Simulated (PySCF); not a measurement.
Cartesian coordinates in Å; atom numbers follow the order of the lines, from 1:
```xyz
15

Zn   -0.332    0.001    1.108
C    -0.311    0.034    3.058
H    -0.790    0.947    3.451
H     0.718    0.005    3.451
H    -0.850   -0.830    3.480
C    -0.355   -0.030   -0.862
C     0.313   -1.282   -1.427
C     0.252    1.241   -1.453
H    -1.425   -0.059   -1.146
H    -0.165   -2.211   -1.075
H     1.380   -1.341   -1.151
H     0.275   -1.298   -2.533
H     0.213    1.234   -2.559
H    -0.270    2.153   -1.120
H     1.315    1.358   -1.179
```

Level of theory: GIAO B3LYP/pcSseg-1 (pcSseg-2 on Zn) shieldings, PBE0-D3(BJ)/def2-SVP structure, in PySCF (one averaged value for each set of equivalent atoms, non-relativistic Hamiltonian, no solvent, one computed conformer).

Chemical shifts δ = σref − σ; 13C (σ = 179.24 ppm) and 1H (σ = 31.38 ppm) against TMS, all at this level.

| atoms | nucleus | count | δ (ppm) |
| --- | --- | --- | --- |
| C6 | 13C | 1 | 22.4 |
| H10/H11/H12/H13/H14/H15 | 1H | 6 | 1.26 |
| C2 | 13C | 1 | -12.6 |
| H9 | 1H | 1 | ? |
| H3/H4/H5 | 1H | 3 | -0.44 |
| C7/C8 | 13C | 2 | ? |

Task: Complete the table.

Result: 
- C7/C8: 23.3 ppm, carbon bonded to C, 3 H
- H9: 0.65 ppm, hydrogen on a carbon bonded to 2 C, Zn

Shifts are as computed, not scaled to solution data. Of 1309 compounds with measured shifts, 239 miss one by over three times the rms of a fit or turn the order of signals round; such compounds aren't used in these exercises.

The B3LYP/pcSseg-1 Zn:pcSseg-2 NMR shielding run behind this (15 atoms in its input) took 25 s on one thread of Arm Neoverse V1, with a peak memory of 1 GiB. The host was shared with other jobs, which can slow a run.
